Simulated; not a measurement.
Results of a calculation; reference values are marked as such.
Orbital eigenvalues (eV) of neutral rutherfordium, [Rn] 5f14 6d2 7s2, at several levels of relativity; Dirac values are averaged over j with weights 2j + 1. Spin-unpolarised spherical Kohn-Sham, LDA (Slater exchange, Perdew-Wang correlation), point nucleus unless stated (finite: rms radius 5.9532 fm), a radial shooting solver on a logarithmic mesh with Libxc functionals. A level marked "c x" has the speed of light scaled by that factor and shares open shells by 2j + 1; other Dirac levels either fill j = l - 1/2 first or share by 2j + 1.

4p: non-rel. -1459.2; Dirac, low j first -1678.4; Dirac, 2j+1 shares, finite nucleus -1678.9; Dirac, c x 10 -1460.9; change of magnitude, last against first (%) +0.11
4d: non-rel. -1161.4; Dirac, low j first -1150.9; Dirac, 2j+1 shares, finite nucleus -1151.8; Dirac, c x 10 -1161.4; change of magnitude, last against first (%) 0.00
4f: non-rel. -743.17; Dirac, low j first -681.94; Dirac, 2j+1 shares, finite nucleus -682.79; Dirac, c x 10 -742.64; change of magnitude, last against first (%) -0.07
5s: non-rel. -359.22; Dirac, low j first -522.35; Dirac, 2j+1 shares, finite nucleus -520.43; Dirac, c x 10 -360.29; change of magnitude, last against first (%) +0.30
5p: non-rel. -292.97; Dirac, low j first -348.25; Dirac, 2j+1 shares, finite nucleus -348.83; Dirac, c x 10 -293.37; change of magnitude, last against first (%) +0.14
5d: non-rel. -174.16; Dirac, low j first -167.67; Dirac, 2j+1 shares, finite nucleus -168.36; Dirac, c x 10 -174.11; change of magnitude, last against first (%) -0.02
6s: non-rel. -48.949; Dirac, low j first -76.680; Dirac, 2j+1 shares, finite nucleus -76.769; Dirac, c x 10 -49.112; change of magnitude, last against first (%) +0.33
6p: non-rel. -30.222; Dirac, low j first -35.514; Dirac, 2j+1 shares, finite nucleus -36.061; Dirac, c x 10 -30.253; change of magnitude, last against first (%) +0.10
5f: non-rel. -29.791; Dirac, low j first -16.529; Dirac, 2j+1 shares, finite nucleus -17.168; Dirac, c x 10 -29.671; change of magnitude, last against first (%) -0.41
6d: non-rel. -4.5303; Dirac, low j first -2.0822; Dirac, 2j+1 shares, finite nucleus -2.3968; Dirac, c x 10 -4.5087; change of magnitude, last against first (%) -0.48
7s: non-rel. -4.1606; Dirac, low j first -5.8397; Dirac, 2j+1 shares, finite nucleus -6.0197; Dirac, c x 10 -4.1701; change of magnitude, last against first (%) +0.23
7p (empty): non-rel. -1.5558; Dirac, low j first -1.3029; Dirac, 2j+1 shares, finite nucleus -1.4195; Dirac, c x 10 -1.5534; change of magnitude, last against first (%) -0.15

Time and hardware: 4 timed runs behind this needed 0.15 to 0.26 s of wall time each, on one thread of Arm Neoverse V2. The hosts were shared, so the times are rough.
